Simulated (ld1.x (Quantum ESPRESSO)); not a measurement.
# Ac (Z = 89): excitation energies, all-electron against PAW

| Property | Result |
| --- | --- |
| Element | Ac |
| Generator | ld1.x (Quantum ESPRESSO) 7.5 |
| Type | PAW |
| Functional | PBEsol |
| Relativity | fully relativistic |
| Frozen core | [Xe] 4f14 5d10 |
| Valence charge | 11 |
| Reference configuration | 6s2 6p6 6d1 7s2 7p0 |
| Partial waves | 6s (bound): rcut 2.20, rcutus 2.85 bohr; 7s (bound): rcut 2.20, rcutus 2.85 bohr; 6p (bound): rcut 2.90, rcutus 3.25 bohr; 7p (bound, empty): rcut 2.90, rcutus 3.25 bohr; 6d (bound): rcut 2.85, rcutus 3.00 bohr; 6d channel at 0.3 Ry: rcut 2.85, rcutus 3.00 bohr; 5f channel at 0.05 Ry: rcut 3.05, rcutus 3.75 bohr; 5f channel at 2.2 Ry: rcut 3.05, rcutus 3.75 bohr |
| Local potential | all-electron potential smoothed inside 2.55 bohr (lloc = -1) |
| Core correction | Bessel-smoothed model core inside 2.25 bohr |
| Augmentation charge | PSQ, inside the norm-conserving radii |

Open shells are filled in proportion to 2j + 1 (rel_dist='average').

Energies are relative to the spin-unpolarised reference configuration 6s2 6p6 6d1 7s2 7p0; without spin polarisation the order of configurations can differ from experiment. Not all tests gave a result: test run stopped at test 5 of 7 (negative rho).

| valence configuration | charge | ΔE all-electron (eV) | error AE − PS (meV) |
| --- | --- | --- | --- |
| 6s2 6p6 6d1 7s1 7p0 | +1 | 6.297 | -0.2 |
| 6s2 6p6 6d1 7s0 7p0 | +2 | 17.526 | +0.3 |
| 6s2 6p6 6d0 7s0 7p0 | +3 | 34.519 | +15 |
| 6s2 6p6 6d1 7s0 7p1 | +1 | 9.817 | +1.1 |

Levels in the configuration 6s2 6p6 6d1 7s0 7p0:

| level | all-electron (eV) | pseudo (eV) |
| --- | --- | --- |
| 6s j=1/2 | -52.877 | -52.858 |
| 6p j=1/2 | -37.538 | -37.523 |
| 6p j=3/2 | -30.697 | -30.687 |
| 6d j=3/2 | -13.632 | -13.628 |
| 6d j=5/2 | -13.077 | -13.074 |

ld1.x printed “convergence not achieved” for 3 of the counted tests; their residual had stalled under 1e-8, short of the target of 1e-14.

The ghost test of this file was not conclusive.

The run behind this needed 8.8 s of wall time on one thread (processor not recorded).
